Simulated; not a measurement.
Question: Spin polarisation of the 4f13 shell in Yb3+. Start: [Xe] 4f(up 6.5, down 6.5); electrons of 4f are moved from spin down to spin up, other shells keep equal spins. Method: scalar-relativistic Kohn-Sham, r2SCAN, spin-polarised, spherical densities, finite nucleus; meta-GGA in the generalised Kohn-Sham scheme; Fermi nuclear charge, rms radius of each element as measured or else 0.836 A^(1/3) + 0.57 fm; computed with a radial shooting solver on a logarithmic mesh with Libxc functionals. Estimate the energy gained and the exchange splitting at a moment of 1 Bohr magnetons.

Answer: At moment 1 the spin-polarisation energy is -0.278 eV and the 4f exchange splitting 1.111 eV, that is 1.111 eV per Bohr magneton; E = -I m^2/4 would give I = 1.111 eV.

Of two timed runs behind this, the shorter needed 0.26 s of wall time and the longer 0.27 s, on one thread (processor not recorded).
